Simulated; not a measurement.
Program: an electronic-structure code. Geometries: PBE0-D4/def2-TZVP. ΔE: electronic, gas phase. CCSD(T)/CBS is the MP2 limit (def2-TZVPP, def2-QZVPP) plus CCSD(T) − MP2 in def2-TZVPP, frozen cores. DFT in def2-TZVPP. B3LYP here is the variant with VWN-RPA as its local correlation; programs differ in this. Scalar relativity is left out up to krypton. Each species was taken in one conformer, which may not be the lowest.

Consider the redistribution: `C[S][Zn][NH2]` + `C[CH2][Zn][F]` → `C[CH2][Zn][NH2]` + `C[S][Zn][F]`.

**Question.** Is it downhill or uphill in electronic energy at CCSD(T)/CBS, and by how much? (Best estimate.)

**Answer.** Computed: Uphill: ΔE = +13.5 kJ/mol.

**Question.** What do these levels give: B97M-V, PBE0-D4, CAM-B3LYP-D4, B2PLYP, PBE, revPBE, BLYP, B3LYP, HF/def2-SVP, MP2/def2-TZVPP, CCSD/def2-TZVPP, HF/def2-QZVPP? (An estimate is asked.)

**Answer.** The calculation gave: B97M-V 15.9, PBE0-D4 15.8, CAM-B3LYP-D4 16.0, B2PLYP 15.9, PBE 16.6, revPBE 16.3, BLYP 16.8, B3LYP 16.1, HF/def2-SVP 12.9, MP2/def2-TZVPP 15.8, CCSD/def2-TZVPP 14.7, HF/def2-QZVPP 11.8 kJ/mol.

Largest T1 diagnostic among the species: 0.015.

Leaving LDA and LC-ωPBE aside and taking each functional with its dispersion term where it has one, the values, not all of them listed here, spread over 1.7 kJ/mol, from PBE-QIDH to BLYP-D4.

Wall-clock times of runs on species here (7 to 11 atoms): BLYP-D4/def2-TZVPP single point (4 runs), 1.4 to 2.4 s each; PBE0-D4/def2-TZVPP single point (4 runs), 2.2 to 3.6 s each; B97M-V/def2-TZVPP single point (4 runs), 6.5 to 11 s each; PBE0-D4/def2-TZVP vibrational analysis (4 runs), 71 s to 2.7 min each. They ran on 4 threads of Arm Neoverse V1 or Arm Neoverse V2. The hosts were shared, and the program was a development build.
